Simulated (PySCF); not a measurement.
An unknown is described by computed data only.

Formula: C3H10O2Si2.

* Polarisability: 93.6 au [CAM-B3LYP/def2-SVPD]
* 13C NMR: chemical shifts (computed TMS as zero) by class: 176.4 (1 C), 23.7 (1 C), -13.3 (1 C) ppm [GIAO PBE0/pcSseg-1]
* UV, first state: lowest singlet excitation: 5.87 eV (211 nm, f = 0.001) [TDDFT CAM-B3LYP/def2-SVPD]
* Rotational structure: rotational constants A, B, C: 2.899, 1.044, 0.790 GHz [GFN2-xTB]
* Triplet: lowest triplet excitation (Tamm–Dancoff): 5.36 eV [TDA CAM-B3LYP/def2-SVPD]
* NMR, other nuclei: isotropic shieldings of nuclei other than C and H, by class: -132 (1 O), 131 (1 O), 368 (1 Si), 425 (1 Si) ppm [GIAO PBE0/pcSseg-1]
* 1H NMR: chemical shifts (computed TMS as zero) by class: 5.12 (2 H), 4.06 (3 H), 2.15 (3 H), 0.02 (2 H) ppm [GIAO PBE0/pcSseg-1]
* Dipole: 1.98 D [CAM-B3LYP/def2-SVPD]
* UV, strongest line: among the 8 lowest singlet transitions: S6 at 8.25 eV (150 nm, f = 0.127) [TDDFT CAM-B3LYP/def2-SVPD]

The electronic properties come from PySCF, for the isolated species, density fitting. Levels stand in brackets. One conformer (not necessarily the lowest) at the GFN2-xTB geometry, without solvent, vibrations or thermal averaging. GFN2-xTB frequencies show an imaginary mode (33i cm⁻¹), so this geometry is no minimum at that level. NMR classes are plain means over equivalent atoms (diastereotopic ones count apart unless rotation or inversion swaps them), as if these changed places fast.

Task: Give a SMILES that accounts for the data.

Result: Numbering: `[CH3:1][C:2](=[O:3])[O:4][SiH2:5][CH2:6][SiH3:7]`. Its formula, C3H10O2Si2, gives 1 degree of unsaturation: 0 rings and 1 π bond in the structure found. 3 carbons fall into 3 classes; from least to most shielded: carbonyl carbon [C2] (176.4 ppm), methyl carbon next to a carbonyl [C1] (23.7 ppm), sp3 carbon bound to silicon [C6] (-13.3 ppm). Hydrogen classes from least to most shielded: 2 H on an oxygen-bound silicon, Si5 (5.12 ppm), 3 H on an SiH3 silicon, Si7 (4.06 ppm), 3 H on a methyl carbon next to a carbonyl, C1 (2.15 ppm), 2 H on an sp3 carbon bound to silicon, C6 (0.02 ppm). The other shieldings belong to: -132 ppm, carbonyl oxygen [O3]; 131 ppm, oxygen singly bound to a carbonyl carbon [O4]; 368 ppm, oxygen-bound silicon [Si5]; 425 ppm, SiH3 silicon [Si7]. By its constants the optimised geometry is an asymmetric top. Structure: `CC(=O)O[SiH2]C[SiH3]`. Computed isomers that give other values at the same levels: `CO[SiH2]O/C=C/[SiH3]` (13C chemical shifts (computed TMS as zero) by class: 154.7 (1 C), 101.2 (1 C), 52.7 (1 C) ppm); `COC[SiH2][SiH2]C=O` (13C chemical shifts (computed TMS as zero) by class: 238.7 (1 C), 63.3 (1 C), 59.0 (1 C) ppm); `C=C(C[SiH3])O[SiH2]O` (13C chemical shifts (computed TMS as zero) by class: 166.0 (1 C), 91.6 (1 C), 22.6 (1 C) ppm). The assignments are read from this structure; whether some other isomer fits the data as well wasn't checked.

Conformer computed: `[CH3:1][C:2](=[O:3])[O:4][SiH2:5][CH2:6][SiH3:7]`: C1–C2–O4–Si5 -178°, C2–O4–Si5–C6 -178°, O4–Si5–C6–Si7 5°.

Wall time of the runs with 17 atoms in the input: PBE0/pcSseg-1 NMR shielding (4 runs), 31 to 45 s each; TDDFT CAM-B3LYP/def2-SVPD, 62 s. They ran on one thread of various Arm Neoverse and Intel Xeon processors. The times give a sense of scale, and aren't a controlled comparison. The hosts were shared, so the times are rough.
